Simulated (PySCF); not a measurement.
Isomers of C9H9PSi, mass 176.021 u with the commonest isotopes. Method: PBE0/pcSseg-1 in PySCF (dipole) on a GFN2-xTB geometry, gas phase. One conformer each, none proved a minimum here; rigid rotors.

Task: Order these by radius of gyration √(Σ m r²/M), smallest first.
A. `c12ccccc2c([SiH3])cpc1`
B. `[SiH3]c1ccpc2ccccc12`
C. `[SiH3]c1cpc2ccccc2c1`

Result: B (2.432 Å), A (2.457 Å), C (2.588 Å).

Task: Order these by rotational constant A, largest first.
A. `[SiH3]c1cpc2ccccc2c1`
B. `[SiH3]c1cpcc2ccccc12`
C. `c12c(pccc1[SiH3])cccc2`

Result: A (1744 MHz), C (1098 MHz), B (1048 MHz).

Task: Order these by dipole moment, smallest first.
A. `c1cccc2c1cc([SiH3])cp2`
B. `c1cc2c(cc1)cpcc2[SiH3]`
C. `c1cc2c(cc1)c([SiH3])ccp2`

Result: C (1.04 D), A (1.67 D), B (1.92 D).

| SMILES | point group | Ia (u·Å²) | Ib (u·Å²) | Ic (u·Å²) | κ | μa (D) | μb (D) | μc (D) |
| --- | --- | --- | --- | --- | --- | --- | --- | --- |
| [SiH3]c1ccpc2ccccc12 | Cs | 460.33 | 583.43 | 1037.95 | 0.24 | 0.32 | 0.99 | 0.00 |
| [SiH3]c1cpcc2ccccc12 | Cs | 482.42 | 583.01 | 1059.59 | 0.37 | 1.67 | 0.95 | 0.00 |
| [SiH3]c1cpc2ccccc2c1 | – | 289.74 | 892.38 | 1176.33 | -0.79 | 0.65 | 1.54 | 0.01 |

Cost: 3 timed runs behind this (PBE0/pcSseg-1 NMR shielding; inputs of 20 atoms) took 55 s to 2.5 min of wall time each, on one thread of Arm Neoverse V2 (where recorded). Some hosts were shared with other jobs, which can slow a run.
